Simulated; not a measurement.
Values are calculated unless marked as measured or tabulated.
All-electron atom: the barium ion Ba+ in [Xe] 6s1. Code: a radial shooting solver on a logarithmic mesh with Libxc functionals. Model: scalar-relativistic Kohn-Sham, r2SCAN, spin-polarised, spherical densities, finite nucleus; open shells are filled with parallel spins first (spin-orbit coupling, left out, can overturn this in heavy ions); meta-GGA in the generalised Kohn-Sham scheme; Fermi nuclear charge, rms radius 4.8378 fm.

Unscreened Slater integrals over Kohn-Sham orbitals (cm^-1). They are taken over the spin-up orbitals.

| integral | value |
|---|---|
| F0(6s,6s) | 45293 |
| F0(6s,5p) | 55691 |
| G1(6s,5p) | 4410.1 |
| F0(6s,5s) | 56589 |
| G0(6s,5s) | 2425.1 |
| F0(6s,4d) | 59372 |
| G2(6s,4d) | 1583.7 |
| F0(5p,5p) | 103230 |
| F2(5p,5p) | 55649 |
| F0(5p,5s) | 110510 |
| G1(5p,5s) | 73928 |
| F0(5p,4d) | 129210 |
| F2(5p,4d) | 36485 |
| G1(5p,4d) | 10589 |
| G3(5p,4d) | 10162 |
| F0(5s,5s) | 120010 |
| F0(5s,4d) | 146730 |
| G2(5s,4d) | 16562 |
| F0(4d,4d) | 247040 |
| F2(4d,4d) | 125830 |
| F4(4d,4d) | 84022 |

Run time: the calculation behind this took 0.2 s of wall time on one thread (processor not recorded).
